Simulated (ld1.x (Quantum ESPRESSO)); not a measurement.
## calcium (Ca) RRKJ: all-electron and pseudo phase curves

calcium (Ca), norm-conserving RRKJ (Kleinman–Bylander form), made with ld1.x (Quantum ESPRESSO) 7.5 (PBE, scalar-relativistic). Core [Ne], reference 3s2 3p6 3d0 4s2 4p0. Waves: 3p (bound): rc 1.25 bohr; 3d (bound, empty): rc 1.75 bohr; 3s (bound): rc 1.35 bohr. Local part: the s channel. Core correction: none.

Occupied shells without a wave of their own: 4s. They enter only through the test configuration that unscreens the potential.

The phase is arctan(r·u′/u) with u = r·R(r), unwrapped; energies in Ry, scanned from -5 to 5 Ry. A pole is an energy at which the radial function vanishes at the test radius. The pseudo phase is shifted by a multiple of π to meet the all-electron one at the reference energy, and phase errors are pseudo minus all-electron; the curves can meet again beyond the range given. Levels narrower than the energy grid can be missing from the lists of poles.

| channel | radius (bohr) | reference energy (Ry) | poles, all-electron | poles, pseudo | unbroken range about the reference energy with phases within 0.05 rad | phase error 1 Ry above the reference energy (rad) |
| --- | --- | --- | --- | --- | --- | --- |
| s | 1.91 | -3.46 | -2.79 | -2.79 | below 1.1 | -0.002 |
| p | 1.91 | -2.06 | -1.15 | -1.15 | below 2.8 | -0.001 |
| d | 1.91 | -0.14 | 1.27 | 1.30 | below 3.5 | +0.004 |

Phases in the p channel:

| E (Ry) | all-electron | pseudo |
| --- | --- | --- |
| -5.00 | 1.264 | 1.263 |
| -4.74 | 1.246 | 1.245 |
| -4.48 | 1.224 | 1.223 |
| -4.22 | 1.196 | 1.196 |
| -3.96 | 1.160 | 1.159 |
| -3.70 | 1.111 | 1.110 |
| -3.44 | 1.040 | 1.039 |
| -3.18 | 0.926 | 0.925 |
| -2.92 | 0.720 | 0.718 |
| -2.66 | 0.294 | 0.291 |
| -2.40 | -0.436 | -0.437 |
| -2.14 | -1.006 | -1.006 |
| -1.88 | -1.285 | -1.285 |
| -1.62 | -1.431 | -1.431 |
| -1.36 | -1.520 | -1.520 |
| -1.10 | -1.580 | -1.581 |
| -0.84 | -1.626 | -1.627 |
| -0.58 | -1.662 | -1.664 |
| -0.32 | -1.694 | -1.696 |
| -0.06 | -1.722 | -1.724 |
| 0.20 | -1.748 | -1.751 |
| 0.46 | -1.774 | -1.778 |
| 0.72 | -1.800 | -1.805 |
| 0.98 | -1.827 | -1.834 |
| 1.24 | -1.856 | -1.865 |
| 1.50 | -1.889 | -1.900 |
| 1.76 | -1.926 | -1.940 |
| 2.02 | -1.969 | -1.988 |
| 2.28 | -2.021 | -2.047 |
| 2.54 | -2.085 | -2.121 |
| 2.80 | -2.167 | -2.217 |
| 3.06 | -2.274 | -2.348 |
| 3.32 | -2.418 | -2.527 |
| 3.58 | -2.615 | -2.772 |
| 3.84 | -2.875 | -3.084 |
| 4.10 | -3.187 | -3.418 |
| 4.36 | -3.502 | -3.712 |
| 4.62 | -3.767 | -3.936 |
| 4.88 | -3.968 | -4.099 |

Timing: the calculation behind this took 2.4 s of wall time on one thread (processor not recorded).
